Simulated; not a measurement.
Input:

Input:
```yaml
crystal:
  periodic: [false, false, false]
  atoms:
    - {symbol: C, position_ang: [-0.70135988, 0.09443554, 0.00755393]}
    - {symbol: N, position_ang: [0.53274901, -0.32205473, -0.03424666]}
    - {symbol: H, position_ang: [-0.76010881, 1.24268472, 0.13805788]}
    - {symbol: H, position_ang: [1.23902506, 0.44508517, 0.05634518]}
basis:
  gaussian:
    orbitals: def2-TZVPD
hamiltonian:
  xc: {name: wB97M-V}
total_charge: -1
output: {forces: true}
```

Question: Which total energy does the run end on?

Answer: -93.97025 Eh (wB97M-V/def2-TZVPD). The basis has 92 functions.

It need not be the lowest isomer of its formula. Whether it binds its extra electron was not tested at this geometry.
